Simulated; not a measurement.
The numbers below are computed, except where a source is named.
The francium ion Fr71+, configuration [Ne] 3s2 3p4. Code: a radial shooting solver on a logarithmic mesh with Libxc functionals. Model: non-relativistic Kohn-Sham, LDA (Slater exchange, Perdew-Wang correlation), spin-unpolarised, spherical densities, point nucleus; relativity is left out, which matters for an element this heavy.

Unscreened Slater integrals over Kohn-Sham orbitals (eV).

integral,value
"F0(3p,3p)",153.71
"F2(3p,3p)",77.281
"F0(3p,3s)",148.47
"G1(3p,3s)",93.590
"F0(3p,2p)",202.07
"F2(3p,2p)",53.497
"G0(3p,2p)",20.793
"G2(3p,2p)",23.357
"F0(3p,2s)",194.49
"G1(3p,2s)",17.202
"F0(3s,3s)",144.30
"F0(3s,2p)",188.90
"G1(3s,2p)",19.973
"F0(3s,2s)",183.73
"G0(3s,2s)",15.806
"F0(2p,2p)",406.74
"F2(2p,2p)",195.55
"F0(2p,2s)",365.67
"G1(2p,2s)",202.15
"F0(2s,2s)",340.52

Derived for the open shells (J is the average intra-shell exchange parameter used in DFT+U). 3p: J = F2/5 = 15.46 eV.

Cost: the calculation behind this took 0.06 s of wall time on one thread (processor not recorded).
